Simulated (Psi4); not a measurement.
lithium hydride (HLi), singlet, at a GFN2-xTB geometry (such geometries of metal compounds can be far from the true shape).

The Psi4 input:
```
memory 2 GB

molecule {
0 1
  Li   -0.00000000   -0.00000000   -0.34356182
  H     0.00000000    0.00000000    1.03068545
}

set basis def2-svp

energy('scf')
print_variables()
```

Q: What does this run give for the dipole moment, nuclear repulsion energy, total energy, number of basis functions?

A: 
dipole moment: 5.48 D
nuclear repulsion energy: 1.1552 Eh
total energy: -7.9697 Eh
number of basis functions: 14
